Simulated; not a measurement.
Reactions of C₃H₁₀SSi, SMILES `CC(C)S[SiH3]`.

Program: an electronic-structure code. Geometries: PBE0-D4/def2-TZVP. ΔE: electronic, gas phase. CCSD(T)/CBS is the MP2 limit (def2-TZVPP, def2-QZVPP) plus CCSD(T) − MP2 in def2-TZVPP, frozen cores. This one scheme is used for every species. def2 core potentials past Kr. For Ge, Sn outer-core shells are correlated without core-valence functions, which leaves a few kJ/mol of doubt a bond. Scalar relativity is left out up to krypton. Each species was taken in one conformer, which may not be the lowest.

Q: Order these by ΔE at CCSD(T)/CBS, lowest first. (An estimate is asked.)
A. `CC(C)S[SiH3]` + `OBO` → `CC(C)B(O)O` + `[SiH3]S`
B. `CC(C)S[SiH3]` + `[OH][Sn][F]` → `[F][Sn][O][SiH3]` + `CC(C)S`
C. `CC(C)S[SiH3]` + `[NH2][GeH3]` → `[SiH3][NH][GeH3]` + `CC(C)S`
D. `CC(C)S[SiH3]` + H–F → `F[SiH3]` + `CC(C)S`
E. `CC(C)S[SiH3]` + `CC(N)F` → `CNC(C)F` + `CCS[SiH3]`
F. `CC(C)S[SiH3]` + `C[O][SnH2][SH]` → `C[O][SnH2][S]C` + `CCS[SiH3]`

A: D (-69.7 kJ/mol), B (-56.2 kJ/mol), A (-34.2 kJ/mol), C (+0.3 kJ/mol), F (+22.4 kJ/mol), E (+38.2 kJ/mol).

Largest T1 diagnostic: 0.018, for `[OH][Sn][F]`.

Wall times of runs on species here: PBE0-D4/def2-TZVP vibrational analysis (9 runs), 1.2 s to 6.6 min each. They ran on 2 to 4 threads of Arm Neoverse V2 (where recorded). Some shared hosts; development build.
